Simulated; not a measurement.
Nudged elastic band run: F₃GeH₄OP

Input:

```yaml
crystal:
  periodic: [false, false, false]
  atoms:
    - { symbol: Ge, position_ang: [-0.235527, 0.300331, 0.010647] }
    - { symbol: O, position_ang: [-0.218092, 0.430259, 1.763617] }
    - { symbol: H, position_ang: [-0.810179, -0.241844, 2.155777] }
    - { symbol: F, position_ang: [1.370895, 0.313507, -0.624368] }
    - { symbol: F, position_ang: [-1.048086, 1.638039, -0.721132] }
    - { symbol: F, position_ang: [-1.048456, -1.144025, -0.503411] }
    - { symbol: P, position_ang: [1.846781, -2.99278, 1.272949] }
    - { symbol: H, position_ang: [0.586667, -3.074477, 0.578027] }
    - { symbol: H, position_ang: [2.365809, -2.052423, 0.313535] }
    - { symbol: H, position_ang: [1.371789, -1.930789, 2.12796] }
basis:
  gaussian: { orbitals: def2-SVP }
hamiltonian:
  xc: pbe
neb:
  order_check: false
  images: 7
  f_tol: 0.03
  max_iterations: 60
  final_atoms:
    - { symbol: Ge, position_ang: [0.51677994, -0.44271615, -0.0540092] }
    - { symbol: O, position_ang: [-0.38411385, -0.67788808, 2.26901623] }
    - { symbol: H, position_ang: [-1.28704878, -0.77806642, 1.90123604] }
    - { symbol: F, position_ang: [0.97185664, -0.10695627, -1.71372619] }
    - { symbol: F, position_ang: [0.53688869, 1.18953388, 0.60828543] }
    - { symbol: F, position_ang: [-1.18259042, -0.87146325, -0.26200936] }
    - { symbol: P, position_ang: [2.014487, -1.9817157, 0.79855361] }
    - { symbol: H, position_ang: [0.94884065, -2.93853431, 0.94211463] }
    - { symbol: H, position_ang: [2.35358608, -2.43473969, -0.52851057] }
    - { symbol: H, position_ang: [-0.30708493, 0.28834399, 2.41265039] }
  initial_path:
    images:
      - { positions_ang: [[-0.235527, 0.300331, 0.010647], [-0.218092, 0.430259, 1.763617], [-0.810179, -0.241844, 2.155777], [1.370895, 0.313507, -0.624368], [-1.048086, 1.638039, -0.721132], [-1.048456, -1.144025, -0.503411], [1.846781, -2.99278, 1.272949], [0.586667, -3.074477, 0.578027], [2.365809, -2.052423, 0.313535], [1.371789, -1.930789, 2.12796]] }
      - { positions_ang: [[-0.17904119, 0.22558835, 0.01005625], [-0.16096114, 0.32044651, 1.85475382], [-0.83130531, -0.25533338, 2.2349399], [1.42048399, 0.23779503, -0.60977825], [-0.98900023, 1.57145008, -0.67506965], [-0.98646787, -1.20053386, -0.5151524], [1.72202228, -2.75305849, 1.1537058], [0.57879043, -3.10743037, 0.60322726], [2.40210509, -2.08121082, 0.23330019], [1.20497495, -1.71191504, 2.08361808]] }
      - { positions_ang: [[-0.12255538, 0.1508457, 0.00946551], [-0.10383028, 0.21063402, 1.94589063], [-0.85243161, -0.26882275, 2.31410281], [1.47007298, 0.16208307, -0.5951885], [-0.92991447, 1.50486115, -0.62900729], [-0.92447974, -1.25704272, -0.52689381], [1.59726357, -2.51333698, 1.03446261], [0.57091386, -3.14038375, 0.62842751], [2.43840117, -2.10999865, 0.15306537], [1.0381609, -1.49304108, 2.03927617]] }
      - { positions_ang: [[-0.06606957, 0.07610305, 0.00887476], [-0.04669941, 0.10082153, 2.03702745], [-0.87355792, -0.28231213, 2.39326571], [1.51966197, 0.0863711, -0.58059876], [-0.8708287, 1.43827223, -0.58294494], [-0.86249161, -1.31355159, -0.53863521], [1.47250485, -2.27361547, 0.91521941], [0.56303728, -3.17333712, 0.65362777], [2.47469726, -2.13878647, 0.07283056], [0.87134685, -1.27416712, 1.99493425]] }
      - { positions_ang: [[-0.00958375, 0.00136039, 0.00828402], [0.01043145, -0.00899096, 2.12816426], [-0.89468423, -0.29580151, 2.47242861], [1.56925096, 0.01065913, -0.56600901], [-0.81174293, 1.37168331, -0.53688259], [-0.80050349, -1.37006045, -0.55037662], [1.34774614, -2.03389396, 0.79597622], [0.55516071, -3.2062905, 0.67882803], [2.51099335, -2.1675743, -0.00740426], [0.7045328, -1.05529316, 1.95059233]] }
      - { positions_ang: [[0.12200717, -0.10965874, -0.00728929], [-0.08820488, -0.17621524, 2.16337725], [-0.99277537, -0.41636774, 2.32963047], [1.41990238, -0.01874472, -0.8529383], [-0.47458503, 1.32614595, -0.25059058], [-0.89602522, -1.24541115, -0.4782848], [1.51443135, -2.0208494, 0.79662057], [0.6535807, -3.13935145, 0.74464968], [2.47164153, -2.23436564, -0.13768084], [0.45162837, -0.71938387, 2.06610685]] }
      - { positions_ang: [[0.25359809, -0.22067788, -0.02286259], [-0.1868412, -0.34343952, 2.19859025], [-1.09086651, -0.53693396, 2.18683233], [1.2705538, -0.04814857, -1.1398676], [-0.13742712, 1.28060859, 0.03570142], [-0.99154695, -1.12076185, -0.40619299], [1.68111657, -2.00780483, 0.79726491], [0.75200068, -3.0724124, 0.81047133], [2.43228971, -2.30115699, -0.26795742], [0.19872393, -0.38347459, 2.18162136]] }
      - { positions_ang: [[0.38518902, -0.33169701, -0.0384359], [-0.28547753, -0.5106638, 2.23380324], [-1.18895764, -0.65750019, 2.04403418], [1.12120522, -0.07755242, -1.42679689], [0.19973078, 1.23507124, 0.32199343], [-1.08706869, -0.99611255, -0.33410117], [1.84780179, -1.99476026, 0.79790926], [0.85042066, -3.00547336, 0.87629298], [2.39293789, -2.36794834, -0.39823399], [-0.0541805, -0.0475653, 2.29713587]] }
      - { positions_ang: [[0.51677994, -0.44271615, -0.0540092], [-0.38411385, -0.67788808, 2.26901623], [-1.28704878, -0.77806642, 1.90123604], [0.97185664, -0.10695627, -1.71372619], [0.53688869, 1.18953388, 0.60828543], [-1.18259042, -0.87146325, -0.26200936], [2.014487, -1.9817157, 0.79855361], [0.94884065, -2.93853431, 0.94211463], [2.35358608, -2.43473969, -0.52851057], [-0.30708493, 0.28834399, 2.41265039]] }
```

Run as:

```bash
$ dft run input.yaml --threads 4 --pin off --max-ram 5120MiB --backend cpu --events-out ev --progress --plain --runs-dir out
```

Output, in part (warnings, iteration lines, the closing report on the highest movable image, with atoms numbered from 0):

```
NEB end point (image 0): max|allowed force component| = 2.865e-2 eV/Å (the criterion of neb.relax_end_points is 1.000e-2)
NEB end point (image 8): max|allowed force component| = 2.544e-2 eV/Å (the criterion of neb.relax_end_points is 1.000e-2)
NEB iter   1: max|band force component| = 4.077e2 eV/Å  barrier→ = 56.5019 eV  barrier← = 56.9877 eV  Δτ_max = 0.2000 Å  (264 SCF iters)
NEB iter   2: max|band force component| = 1.207e2 eV/Å  barrier→ = 21.5636 eV  barrier← = 22.0493 eV  Δτ_max = 0.2000 Å  (228 SCF iters)
NEB iter   3: max|band force component| = 7.069e1 eV/Å  barrier→ = 12.0955 eV  barrier← = 12.5812 eV  Δτ_max = 0.1951 Å  (225 SCF iters)
NEB iter   4: max|band force component| = 2.366e1 eV/Å  barrier→ = 4.0455 eV  barrier← = 4.5312 eV  Δτ_max = 0.1909 Å  (224 SCF iters)
NEB iter   5: max|band force component| = 1.279e1 eV/Å  barrier→ = 1.7289 eV  barrier← = 2.2147 eV  Δτ_max = 0.1525 Å  (217 SCF iters)
NEB iter   6: max|band force component| = 6.358e0 eV/Å  barrier→ = 1.5871 eV  barrier← = 2.0728 eV  Δτ_max = 0.0782 Å  (209 SCF iters)
NEB iter   7: max|band force component| = 4.391e0 eV/Å  barrier→ = 1.5192 eV  barrier← = 2.0049 eV  Δτ_max = 0.0790 Å  (205 SCF iters)
NEB iter   8: max|band force component| = 2.903e0 eV/Å  barrier→ = 1.3736 eV  barrier← = 1.8594 eV  Δτ_max = 0.0786 Å  (205 SCF iters)
NEB iter   9: max|band force component| = 3.025e0 eV/Å  barrier→ = 1.2388 eV  barrier← = 1.7245 eV  Δτ_max = 0.0392 Å  (201 SCF iters)
NEB iter  10: max|band force component| = 1.490e0 eV/Å  barrier→ = 1.1660 eV  barrier← = 1.6517 eV  Δτ_max = 0.0777 Å  (188 SCF iters)
NEB iter  11: max|band force component| = 6.764e-1 eV/Å  barrier→ = 1.0331 eV  barrier← = 1.5188 eV  Δτ_max = 0.1546 Å  (199 SCF iters)
NEB iter  12: max|band force component| = 1.206e0 eV/Å  barrier→ = 0.8488 eV  barrier← = 1.3346 eV  Δτ_max = 0.0785 Å  (202 SCF iters)
NEB iter  13: max|band force component| = 7.037e-1 eV/Å  barrier→ = 0.8527 eV  barrier← = 1.3384 eV  CI = image 2  Δτ_max = 0.1568 Å  (201 SCF iters)
NEB iter  14: max|band force component| = 7.560e-1 eV/Å  barrier→ = 1.1719 eV  barrier← = 1.6577 eV  CI = image 2  Δτ_max = 0.2000 Å  (211 SCF iters)
NEB iter  15: max|band force component| = 8.015e-1 eV/Å  barrier→ = 1.3408 eV  barrier← = 1.8266 eV  CI = image 2  Δτ_max = 0.1009 Å  (213 SCF iters)
NEB iter  16: max|band force component| = 4.240e-1 eV/Å  barrier→ = 1.2971 eV  barrier← = 1.7829 eV  CI = image 2  Δτ_max = 0.1370 Å  (194 SCF iters)
NEB iter  17: max|band force component| = 2.298e-1 eV/Å  barrier→ = 1.2522 eV  barrier← = 1.7380 eV  CI = image 2  Δτ_max = 0.1145 Å  (187 SCF iters)
NEB iter  18: max|band force component| = 1.830e-1 eV/Å  barrier→ = 1.2406 eV  barrier← = 1.7264 eV  CI = image 2  Δτ_max = 0.1096 Å  (186 SCF iters)
NEB iter  19: max|band force component| = 1.673e-1 eV/Å  barrier→ = 1.2340 eV  barrier← = 1.7198 eV  CI = image 2  Δτ_max = 0.1972 Å  (193 SCF iters)
NEB iter  20: max|band force component| = 1.785e-1 eV/Å  barrier→ = 1.2289 eV  barrier← = 1.7146 eV  CI = image 2  Δτ_max = 0.0992 Å  (190 SCF iters)
NEB iter  21: max|band force component| = 3.327e-1 eV/Å  barrier→ = 1.2255 eV  barrier← = 1.7112 eV  CI = image 2  Δτ_max = 0.0502 Å  (193 SCF iters)
NEB iter  22: max|band force component| = 2.236e-1 eV/Å  barrier→ = 1.2236 eV  barrier← = 1.7094 eV  CI = image 2  Δτ_max = 0.0502 Å  (184 SCF iters)
NEB iter  23: max|band force component| = 1.088e-1 eV/Å  barrier→ = 1.2227 eV  barrier← = 1.7084 eV  CI = image 2  Δτ_max = 0.1005 Å  (182 SCF iters)
NEB iter  24: max|band force component| = 1.355e-1 eV/Å  barrier→ = 1.2220 eV  barrier← = 1.7077 eV  CI = image 2  Δτ_max = 0.0502 Å  (191 SCF iters)
NEB iter  25: max|band force component| = 1.257e-1 eV/Å  barrier→ = 1.2216 eV  barrier← = 1.7073 eV  CI = image 2  Δτ_max = 0.0503 Å  (183 SCF iters)
NEB iter  26: max|band force component| = 1.250e-1 eV/Å  barrier→ = 1.2213 eV  barrier← = 1.7070 eV  CI = image 2  Δτ_max = 0.0503 Å  (184 SCF iters)
NEB iter  27: max|band force component| = 1.194e-1 eV/Å  barrier→ = 1.2211 eV  barrier← = 1.7069 eV  CI = image 2  Δτ_max = 0.0504 Å  (185 SCF iters)
NEB iter  28: max|band force component| = 1.081e-1 eV/Å  barrier→ = 1.2211 eV  barrier← = 1.7068 eV  CI = image 2  Δτ_max = 0.0503 Å  (185 SCF iters)
NEB iter  29: max|band force component| = 1.064e-1 eV/Å  barrier→ = 1.2211 eV  barrier← = 1.7068 eV  CI = image 2  Δτ_max = 0.0503 Å  (175 SCF iters)
NEB iter  30: max|band force component| = 1.187e-1 eV/Å  barrier→ = 1.2210 eV  barrier← = 1.7068 eV  CI = image 2  Δτ_max = 0.0251 Å  (176 SCF iters)
NEB iter  31: max|band force component| = 1.183e-1 eV/Å  barrier→ = 1.2210 eV  barrier← = 1.7068 eV  CI = image 2  Δτ_max = 0.0251 Å  (173 SCF iters)
NEB iter  32: max|band force component| = 1.153e-1 eV/Å  barrier→ = 1.2210 eV  barrier← = 1.7068 eV  CI = image 2  Δτ_max = 0.0250 Å  (176 SCF iters)
NEB iter  33: max|band force component| = 1.184e-1 eV/Å  barrier→ = 1.2210 eV  barrier← = 1.7068 eV  CI = image 2  Δτ_max = 0.0501 Å  (176 SCF iters)
NEB iter  34: max|band force component| = 1.454e-1 eV/Å  barrier→ = 1.2210 eV  barrier← = 1.7068 eV  CI = image 2  Δτ_max = 0.1006 Å  (174 SCF iters)
NEB iter  35: max|band force component| = 2.004e-1 eV/Å  barrier→ = 1.2210 eV  barrier← = 1.7068 eV  CI = image 2  Δτ_max = 0.0996 Å  (181 SCF iters)
NEB iter  36: max|band force component| = 1.926e-1 eV/Å  barrier→ = 1.2210 eV  barrier← = 1.7068 eV  CI = image 2  Δτ_max = 0.2000 Å  (178 SCF iters)
NEB iter  37: max|band force component| = 1.974e-1 eV/Å  barrier→ = 1.2210 eV  barrier← = 1.7068 eV  CI = image 2  Δτ_max = 0.2000 Å  (191 SCF iters)
NEB iter  38: max|band force component| = 2.711e-1 eV/Å  barrier→ = 1.2210 eV  barrier← = 1.7068 eV  CI = image 2  Δτ_max = 0.1001 Å  (187 SCF iters)
NEB iter  39: max|band force component| = 2.653e-1 eV/Å  barrier→ = 1.2210 eV  barrier← = 1.7068 eV  CI = image 2  Δτ_max = 0.0998 Å  (174 SCF iters)
NEB iter  40: max|band force component| = 2.419e-1 eV/Å  barrier→ = 1.2210 eV  barrier← = 1.7068 eV  CI = image 2  Δτ_max = 0.1000 Å  (175 SCF iters)
NEB iter  41: max|band force component| = 1.486e-1 eV/Å  barrier→ = 1.2210 eV  barrier← = 1.7068 eV  CI = image 2  Δτ_max = 0.0998 Å  (171 SCF iters)
NEB iter  42: max|band force component| = 1.373e-1 eV/Å  barrier→ = 1.2210 eV  barrier← = 1.7068 eV  CI = image 2  Δτ_max = 0.1001 Å  (173 SCF iters)
NEB iter  43: max|band force component| = 1.700e-1 eV/Å  barrier→ = 1.2210 eV  barrier← = 1.7068 eV  CI = image 2  Δτ_max = 0.0498 Å  (176 SCF iters)
NEB iter  44: max|band force component| = 7.493e-2 eV/Å  barrier→ = 1.2210 eV  barrier← = 1.7068 eV  CI = image 2  Δτ_max = 0.1000 Å  (171 SCF iters)
NEB iter  45: max|band force component| = 1.684e-1 eV/Å  barrier→ = 1.2210 eV  barrier← = 1.7068 eV  CI = image 2  Δτ_max = 0.0499 Å  (171 SCF iters)
NEB iter  46: max|band force component| = 1.315e-1 eV/Å  barrier→ = 1.2210 eV  barrier← = 1.7068 eV  CI = image 2  Δτ_max = 0.0501 Å  (162 SCF iters)
NEB iter  47: max|band force component| = 1.128e-1 eV/Å  barrier→ = 1.2210 eV  barrier← = 1.7068 eV  CI = image 2  Δτ_max = 0.0500 Å  (162 SCF iters)
NEB iter  48: max|band force component| = 7.625e-2 eV/Å  barrier→ = 1.2210 eV  barrier← = 1.7068 eV  CI = image 2  Δτ_max = 0.0499 Å  (159 SCF iters)
NEB iter  49: max|band force component| = 4.461e-2 eV/Å  barrier→ = 1.2210 eV  barrier← = 1.7068 eV  CI = image 2  Δτ_max = 0.0178 Å  (149 SCF iters)
NEB iter  50: max|band force component| = 3.052e-2 eV/Å  barrier→ = 1.2210 eV  barrier← = 1.7068 eV  CI = image 2  Δτ_max = 0.0207 Å  (161 SCF iters)
NEB iter  51: max|band force component| = 2.160e-2 eV/Å  barrier→ = 1.2210 eV  barrier← = 1.7068 eV  CI = image 2  Δτ_max = 0.0000 Å  (361 SCF iters)
Total energy: -76030.79855064 eV, -2794.0803112097 hartree
Atom 0 at     0.078824    -0.322886     0.059078 Å, force     0.000065     0.000008     0.000001 eV/Å
Atom 1 at     0.063415    -0.087685     1.953665 Å, force    -0.000181    -0.000300     0.000019 eV/Å
Atom 2 at    -0.670684     0.390464     2.404339 Å, force     0.000059     0.000038     0.000037 eV/Å
Atom 3 at     1.483382     0.194153    -0.850996 Å, force     0.000009     0.000018    -0.000103 eV/Å
Atom 4 at    -0.922739     1.099383    -0.153809 Å, force     0.000061     0.000026     0.000001 eV/Å
Atom 5 at    -0.988004    -1.466421    -0.739202 Å, force     0.000011    -0.000010     0.000070 eV/Å
Atom 6 at     1.448063    -2.420355     1.178754 Å, force     0.000049    -0.000020    -0.000043 eV/Å
Atom 7 at     0.654268    -3.068591     0.184218 Å, force    -0.000004    -0.000001    -0.000001 eV/Å
Atom 8 at     2.446843    -1.842684     0.335887 Å, force    -0.000014    -0.000012     0.000003 eV/Å
Atom 9 at     0.588233    -1.229579     2.001665 Å, force    -0.000056     0.000253     0.000015 eV/Å
Dipole moment:     0.007528    -0.193294     0.662979 e Å
```

The run converged. The profile has 2 maxima (images 2, 7) with wells between them (image 6): this band takes more than one step, which may be the mechanism or a detour left from its start path. Neighbouring images differ by up to 1.5 eV, so the band resolves the path poorly. A vibrational analysis at the climbing image gives one clearly imaginary mode, 1015i cm⁻¹: a first-order saddle point. The orbitals stay closed-shell, which can raise the energy where a bond breaks towards radicals; this wasn't checked here.

Final band (atoms are numbered from 1 in the order of the input):

```json
{"image": "0", "path coordinate (Å)": "0.00", "energy (eV)": "0.00", "Ge1–O2 (Å)": "1.76", "P7–H10 (Å)": "1.44", "Ge1–P7 (Å)": "4.10"}
{"image": "1", "path coordinate (Å)": "1.23", "energy (eV)": "0.06", "Ge1–O2 (Å)": "1.76", "P7–H10 (Å)": "1.44", "Ge1–P7 (Å)": "3.68"}
{"image": "2", "path coordinate (Å)": "2.46", "energy (eV)": "1.22", "Ge1–O2 (Å)": "1.91", "P7–H10 (Å)": "1.68", "Ge1–P7 (Å)": "2.74"}
{"image": "3", "path coordinate (Å)": "4.51", "energy (eV)": "-0.24", "Ge1–O2 (Å)": "2.55", "P7–H10 (Å)": "2.63", "Ge1–P7 (Å)": "2.33"}
{"image": "4", "path coordinate (Å)": "6.55", "energy (eV)": "-0.28", "Ge1–O2 (Å)": "3.30", "P7–H10 (Å)": "3.18", "Ge1–P7 (Å)": "2.31"}
{"image": "5", "path coordinate (Å)": "8.59", "energy (eV)": "-0.36", "Ge1–O2 (Å)": "2.86", "P7–H10 (Å)": "3.53", "Ge1–P7 (Å)": "2.31"}
{"image": "6", "path coordinate (Å)": "10.63", "energy (eV)": "-0.39", "Ge1–O2 (Å)": "2.48", "P7–H10 (Å)": "3.82", "Ge1–P7 (Å)": "2.32"}
{"image": "7", "path coordinate (Å)": "12.67", "energy (eV)": "-0.31", "Ge1–O2 (Å)": "2.56", "P7–H10 (Å)": "3.01", "Ge1–P7 (Å)": "2.32"}
{"image": "8", "path coordinate (Å)": "14.72", "energy (eV)": "-0.49", "Ge1–O2 (Å)": "2.50", "P7–H10 (Å)": "3.63", "Ge1–P7 (Å)": "2.31"}
```

Run time: 7.6 min on 4 threads of Arm Neoverse V1 (shared host), peak memory 0.2 GiB.
